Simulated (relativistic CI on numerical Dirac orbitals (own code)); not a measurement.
Pa4+: M4,5 absorption edge

Computed with this model: Dirac-Coulomb-Breit CI, separate exchange-only KLI orbitals for each configuration, a model potential for QED, valence Slater integrals scaled by 0.8, multiplet model of core-to-valence dipole absorption; configurations [Rn] 5f → [Ar] 3d9 4s2 4p6 4d10 4f14 5s2 5p6 5d10 5f2 6s2 6p6; 300 K; Lorentzian 3 eV and Gaussian 0.5 eV FWHM. Energies are those of the free ion, without screening or charge transfer. The branching ratio is the share of the lower-energy edge in the whole absorption, uncertain by about 0.02 where the edges overlap. S is read from ⟨S²⟩ = S(S + 1).

Case free ion, the dichroism is that of the ground state at zero temperature, magnetised by magnetic field 10 T along z. The dichroism I(Δm = −1) − I(Δm = +1), over the sum of the three polarisations, integrates to -0.0003 on the lower edge and -0.0700 on the upper edge. The branching ratio is 0.650.

Q: Use the orbital sum rule with 13 holes to get ⟨Lz⟩.

A: For a d → f edge ⟨Lz⟩ = 3 × n_h × (sum of both integrals) in this sign convention = -2.74; the ground state itself has ⟨Lz⟩ = -2.86 and ⟨Sz⟩ = 0.36. The rule assumes one radial integral for both edges, which relativistic orbitals only approach.
